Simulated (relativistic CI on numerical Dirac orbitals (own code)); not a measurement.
**Slater and spin-orbit integrals, Ra51+**

Method of calculation: Dirac-Coulomb-Breit CI, KLI orbitals optimised for each configuration, QED by a radiative potential, unscaled Slater integrals (own radial code, finite nucleus).

Slater integrals F^k, G^k are unscaled and averaged over j, outside the closed core [Ar] 3d10; ζ comes from projecting the Hamiltonian with its Breit term on Σ l·s of the shell.

- 4s²4p⁶4d: ζ(4d) = 155440 cm⁻¹; <r>(4d) = 0.3226, <r^2>(4d) = 0.1191 (bohr units).
- 4s²4p⁶4f: ζ(4f) = 31519 cm⁻¹; <r>(4f) = 0.2959, <r^2>(4f) = 0.09864 (bohr units).
- 4s²4p⁵4d²: ζ(4p) = 1.258e+06, F^2(4d,4d) = 308870, F^4(4d,4d) = 210630, F^2(4p,4d) = 307820, G^1(4p,4d) = 378210, G^3(4p,4d) = 243100, ζ(4d) = 154950 cm⁻¹; <r>(4p) = 0.3241, <r^2>(4p) = 0.1193, <r>(4d) = 0.3227, <r^2>(4d) = 0.1192 (bohr units).

**Question.** Give the Racah parameters of the d shell in 4s²4p⁵4d².

**Answer.** B = F²/49 − 5F⁴/441 = 3915 cm⁻¹ and C = 35F⁴/441 = 16717 cm⁻¹.

Averages of the first 10 configurations, taken without configuration mixing, which lowers the lowest level and can move excited configurations by several eV; other configurations of the list can lie among them:

| Configuration | Parity | States | Average energy above the lowest level (eV) |
| --- | --- | --- | --- |
| 4s²4p⁶4d | even | 10 | 31.2 |
| 4s²4p⁶4f | odd | 14 | 312.1 |
| 4s²4p⁵4d² | odd | 270 | 352.7 |
| 4s²4p⁵4d4f | even | 840 | 630.5 |
| 4s4p⁶4d² | even | 90 | 664.6 |
| 4s4p⁶4d4f | odd | 280 | 942.7 |
| 4s²4p⁶5s | even | 2 | 874.5 |
| 4s²4p⁶5p | odd | 6 | 1011.7 |
| 4p⁶4d³ | even | 120 | 1303.8 |
| 4p⁵4d⁴ | odd | 1260 | 1621.2 |

Timing: the calculation behind this took 2.7 s of wall time on one thread of Arm Neoverse N1. The host was shared, so the time is rough.
